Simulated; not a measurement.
Computed order of ionisation of americium. At each step one electron was removed from each of the four highest sub-shells of the ion before, moves of one valence electron (up to charge 6) and mostly the configuration listed by NIST too were tried, and the lowest configuration was kept. Level of theory: Dirac Kohn-Sham, BLYP, spin-unpolarised, spherical densities, finite nucleus; Fermi nuclear charge, rms radius of each element as measured or else 0.836 A^(1/3) + 0.57 fm (a radial shooting solver on a logarithmic mesh with Libxc functionals). Sub-shells are occupied by j as written (lower j first in brackets).

| species | lowest configuration found | NIST configuration | margin to the next tried (eV) | IE (eV) | NIST IE (eV) | kind |
|---|---|---|---|---|---|---|
| Am | [Rn] 5f(5/2: 6, 7/2: 1) 7s2 | same | 1.207 | 6.344 | 5.974 | exp. |
| Am+ | [Rn] 5f(5/2: 6, 7/2: 1) 7s1 | same | 0.312 | 11.947 | 11.7 | semi-emp. |
| Am2+ | [Rn] 5f(5/2: 6, 7/2: 1) | same | 1.675 | 21.411 | 21.7 | semi-emp. |
| Am3+ | [Rn] 5f(5/2: 6, 7/2: 0) | same | 1.265 | 36.904 | 36.8 | semi-emp. |
| Am4+ | [Rn] 5f(5/2: 5, 7/2: 0) | same | 11.436 | 52.701 | 50 | theory |
| Am5+ | [Rn] 5f(5/2: 4, 7/2: 0) | same | 12.264 | 69.715 | 68 | theory |
| Am6+ | [Rn] 5f(5/2: 3, 7/2: 0) | same | 9.525 | 87.796 | 95 | theory |
| Am7+ | [Rn] 5f(5/2: 2, 7/2: 0) | [Hg] 5f(5/2: 3, 7/2: 0) 6p(1/2: 2, 3/2: 3) lies 6.455 eV higher | 6.455 | 106.84 | 110 | theory |
| Am8+ | [Rn] 5f(5/2: 1, 7/2: 0) | differs (not computed) | 3.092 | 126.23 | 125 | theory |
| Am9+ | [Hg] 5f(5/2: 1, 7/2: 0) 6p(1/2: 2, 3/2: 3) | differs (not computed) | 0.534 | 141.16 | 141 | theory |
| Am10+ | [Hg] 5f(5/2: 1, 7/2: 0) 6p(1/2: 2, 3/2: 2) | differs (not computed) | 2.488 | 156.39 | 163 | theory |
| Am11+ | [Hg] 5f(5/2: 1, 7/2: 0) 6p(1/2: 2, 3/2: 1) | differs (not computed) | 4.560 | 171.91 | 184 | theory |
| Am12+ | [Hg] 5f(5/2: 1, 7/2: 0) 6p(1/2: 2, 3/2: 0) | same | 6.750 | 196.74 | 206 | theory |
| Am13+ | [Hg] 6p(1/2: 2, 3/2: 0) | same | 10.481 | 226.78 | 225 | theory |

Reference values: NIST Atomic Spectra Database (exp. = measured, semi-emp. = semi-empirical, theory = theoretical value adopted there). Spin polarisation and multiplet splitting are left out, so open shells lie too high by an amount that depends on their filling.

Beside tabulated values, note that spin-unpolarised runs miss the spin-polarisation part of the exchange energy of open shells.

Run times: 15 timed runs behind this took 0.23 to 5.5 s of wall time each (median 0.24 s), on one thread (processor not recorded).
